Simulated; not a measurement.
Harmonic frequencies (cm⁻¹) at PBE0-D4/def2-TZVP from the program: 59, 77, 142, 210, 337, 557, 682, 716, 831, 912, 924, 956, 958, 1104, 1214, 1382, 1441, 1499, 2180, 2219, 2958, 3009, 3075, 3917.

Each molecule was computed in one conformer, which needn't be the lowest.

**Question.** Which molecule is it?
A. `C[SiH]([NH])O`•
B. `C[N][SiH2]O`•
C. `CO[SiH2][NH]`•
D. `CO[SiH]N`•

**Answer.** B.

Wall-clock times of runs on species here: PBE0-D4/def2-TZVP vibrational analysis (4 runs), 96 s to 4 min each. They ran on 2 to 4 threads of Arm Neoverse V1 or Arm Neoverse V2 (where recorded). Some shared hosts; development build.
